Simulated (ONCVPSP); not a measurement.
PBE ONCV dataset for rhenium (Re), scalar-relativistic all-electron reference.

The input file (ONCVPSP 4.0.1):

```
# ATOM AND REFERENCE CONFIGURATION
# atsym  z   nc   nv     iexc    psfile
  Re 75.00   12    1        4      upf
#
#   n    l    f
    1    0    2.00
    2    0    2.00
    2    1    6.00
    3    0    2.00
    3    1    6.00
    3    2   10.00
    4    0    2.00
    4    1    6.00
    4    2   10.00
    4    3   14.00
    5    0    2.00
    5    1    6.00
    5    2    5.00
#
# PSEUDOPOTENTIAL AND OPTIMIZATION
# lmax
    3
#
#   l,   rc,      ep,       ncon, nbas, qcut
    0    2.70    0.17    4    9    2.40
    1    2.15    0.04    4    8    4.20
    2    2.60    0.00    4    9    7.20
    3    2.85    0.06    4    8    4.00
#
# LOCAL POTENTIAL
# lloc, lpopt,  rc(5),   dvloc0
    4    4    1.90    0.00
#
# VANDERBILT-KLEINMAN-BYLANDER PROJECTORs
# l, nproj, debl
    0    2    3.50
    1    2    1.60
    2    2    1.50
    3    3    1.10
#
# MODEL CORE CHARGE
# icmod, fcfact, rcfact
    3    2.25    1.60
#
# LOG DERIVATIVE ANALYSIS
# epsh1, epsh2, depsh
   -2.00    5.00    0.02
#
# OUTPUT GRID
# rlmax, drl
    6.00    0.01
#
# TEST CONFIGURATIONS
# ncnf
    4
# nvcnf
#   n    l    f
    2
    5    2    5.00
    6    0    2.00
#
    2
    5    2    5.00
    6    0    1.00
#
    1
    5    2    4.00
#
    2
    5    2    5.00
    6    0    1.50
#
```

Command:

```bash
oncvpsp.x < Re.dat > Re.out
```

The program printed (shortened: citation, most of the input echo, consistency checks and plot data are left out):

```
[... start of the log left out ...]
    4    1    6.00    -1.7048294E+01
    4    2   10.00    -9.9940579E+00
    4    3   14.00    -2.1653613E+00
    5    0    2.00    -3.7436465E+00
    5    1    6.00    -2.3393557E+00
    5    2    5.00    -7.8703669E-01

Reference configufation results
  iterations    27
  all-electron total energy (Ha)   -1.66912875D+04

Begin loop to  construct optimized pseudo wave functions
and semi-local pseudopoentials for all angular momenta

WARNING wellstate: moderately localized bound state found for n= 6 l=  0
WARNING scattering state with energy  0.05000000
WARNING will be used for the first projector

   Wellstate for l =  0  n =  7
     eigenvalue =   0.0500
     asymptotic potential =   0.5500
     half-point radius =  4.2874

   Wellstate for l =  0  n = 10
     eigenvalue =   3.5500
     asymptotic potential =   4.0500
     half-point radius =  4.8944

Calculating optimized projector #   1

 for l=   0

    Fraction of norm inside rc  0.194705
    Optimizing pswf for qcut=   2.40 a_B^-1,  ecut=   2.87 Ha

optimize: ERROR ps0norm > uunorm, code will stop
```

The run stopped because the continuity conditions at rc already need more norm inside rc than the all-electron wave has, so norm conservation cannot be met.

The run took about 0.46 s on one core of a shared server CPU.
